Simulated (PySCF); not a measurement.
Work out the structure from these simulated measurements.

Formula: C4H12Si.

| Quantity | Value |
| --- | --- |
| UV, first state | lowest singlet excitation: 7.66 eV (162 nm, f = 0.001) [TDDFT wB97X-D/def2-SVPD] |
| 13C NMR | chemical shifts (computed TMS as zero) by class: 29.8 (3 C), 18.4 (1 C) ppm [GIAO B3LYP/pcSseg-1] |
| NMR, other nuclei | isotropic shieldings of nuclei other than C and H, by class: 382 (1 Si) ppm [GIAO B3LYP/pcSseg-1] |
| XPS | Si2p3/2 106.3, C1s 290.2, C1s 290.5 (×3), Si1s 1846.1 eV [ΔSCF SCAN, pcX-2 on the ionised atom, pcseg-1 elsewhere, spin-free X2C, 2p3/2 from a spin–orbit splitting computed afterwards within the 2p shell] |
| 1H NMR | chemical shifts (computed TMS as zero) by class: 3.71 (3 H), 1.06 (9 H) ppm [GIAO B3LYP/pcSseg-1] |
| Rotational structure | rotational constants A, B, C: 4.321, 2.819, 2.819 GHz [PBE0-D3(BJ)/def2-SVP] |
| UV, strongest line | among the 10 lowest singlet transitions: S4 at 8.54 eV (145 nm, f = 0.497) [TDDFT wB97X-D/def2-SVPD] |
| Triplet | lowest triplet excitation (Tamm–Dancoff): 7.31 eV [TDA wB97X-D/def2-SVPD] |

The electronic properties come from PySCF, for the isolated species, density fitting. Levels stand in brackets. Isolated species at its PBE0-D3(BJ)/def2-SVP geometry, gas phase. NMR classes are plain means over equivalent atoms (diastereotopic ones count apart unless rotation or inversion swaps them), as if these changed places fast.

Question: What is the compound? Reason from the data.

Answer: 4 carbons fall into 2 classes; from least to most shielded: carbon bonded to C and 3 H (29.8 ppm, 3 C), carbon bonded to 3 C and Si (18.4 ppm). Hydrogen classes from least to most shielded: 3 H on a silicon bonded to C and 3 H (3.71 ppm), 9 H on 3 like atoms (carbon bonded to C and 3 H) (1.06 ppm). The other shieldings belong to: 382 ppm, silicon bonded to C and 3 H. The core levels belong to: Si2p3/2 106.3 eV, silicon bonded to C and 3 H; C1s 290.2 eV, carbon bonded to 3 C and Si; C1s 290.5 eV, carbon bonded to C and 3 H; Si1s 1846.1 eV, silicon bonded to C and 3 H. By its constants the optimised geometry is a nearly prolate symmetric top. Structure: Si(tBu)H3, `[H][Si]([H])([H])C(C)(C)C`. Computed isomers that give other values at the same levels: `CCC[SiH2]C` (lowest singlet excitation: 8.23 eV (151 nm, f = 0.035)); `CC[SiH2]CC` (core binding energies: Si2p3/2 106.0, C1s 290.0 (×2), C1s 290.6 (×2), Si1s 1845.8 eV); `[H][Si]([H])(CC)CC` (core binding energies: Si2p3/2 106.1, C1s 290.0 (×2), C1s 290.6 (×2), Si1s 1845.8 eV). The assignments are read from this structure; whether some other isomer fits the data as well wasn't checked.

Time and hardware: 7 timed runs behind this (inputs of 17 atoms) took 16 to 47 s of wall time each (median 36 s), on one thread of Arm Neoverse V1 or Intel Xeon Platinum 8488C (where recorded). For example: B3LYP/pcSseg-1 NMR shielding, 16 s; PBE0-D3(BJ)/def2-SVP geometry optimisation, 37 s; TDDFT wB97X-D/def2-SVPD (2 runs), 29 to 47 s each. This isn't a like-for-like benchmark. Some hosts were shared with other jobs, which can slow a run.
